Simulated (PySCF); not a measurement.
Al(F)2(OH)(AsH3) (AlAsF2H4O), SMILES [AsH3].[OH][Al]([F])[F] (of its parts, which are bonded in the computed structure), neutral, multiplicity 1.

Coordinates come from a ωB97X-D3(BJ)/def2-SVP optimisation. The geometry has at least one imaginary mode, so it is a saddle point at that level. The structure was generated by enumeration; whether it is a known compound was not checked. Other conformers were not sampled.

Computed with TDA-M06-2X/def2-SVPD (PySCF).

Vertical excitations. Gas-phase values at a fixed geometry.

Computed UV-visible absorptions:
| state | energy (eV) | λ (nm) | f | main pairs |
|---|---|---|---|---|
| S1 | 7.75 | 160 | 0.015 | HOMO→LUMO 39 %, HOMO−1→LUMO 15 %, HOMO→LUMO+2 14 %, HOMO−1→LUMO+1 6 % |
| S2 | 7.96 | 156 | 0.078 | HOMO−1→LUMO+1 44 %, HOMO→LUMO+1 35 % |
| S3 | 7.99 | 155 | 0.067 | HOMO−1→LUMO+2 38 %, HOMO→LUMO+2 28 %, HOMO→LUMO 11 %, HOMO−1→LUMO 7 % |
| S4 | 8.10 | 153 | 0.211 | HOMO−1→LUMO 47 %, HOMO→LUMO 20 %, HOMO−1→LUMO+2 9 % |
| S5 | 8.47 | 146 | 0.043 | HOMO−2→LUMO 52 %, HOMO−2→LUMO+2 23 % |
| S6 | 8.53 | 145 | 0.002 | HOMO→LUMO+2 36 %, HOMO−1→LUMO+2 32 %, HOMO→LUMO+3 7 %, HOMO−1→LUMO+3 5 % |
| S7 | 8.73 | 142 | 0.012 | HOMO→LUMO+1 51 %, HOMO−1→LUMO+1 38 % |
| S8 | 9.08 | 137 | 0.002 | HOMO→LUMO+3 40 %, HOMO−1→LUMO+3 18 %, HOMO→LUMO 13 %, HOMO−1→LUMO 12 % |
| S9 | 9.23 | 134 | 0.001 | HOMO−2→LUMO+1 87 % |
| S10 | 9.27 | 134 | 0.026 | HOMO−2→LUMO+2 66 %, HOMO−2→LUMO 20 % |
| T1 | 6.83 | 181 | 0 | HOMO−1→LUMO+1 54 %, HOMO→LUMO+1 36 % |
| T2 | 6.92 | 179 | 0 | HOMO−1→LUMO+2 49 %, HOMO→LUMO+2 34 % |
| T3 | 7.46 | 166 | 0 | HOMO→LUMO 38 %, HOMO→LUMO+2 13 %, HOMO−1→LUMO 12 %, HOMO−1→LUMO+2 10 % |
| T4 | 7.69 | 161 | 0 | HOMO−1→LUMO 49 %, HOMO→LUMO 21 % |
Triplets are in the Tamm–Dancoff approximation.
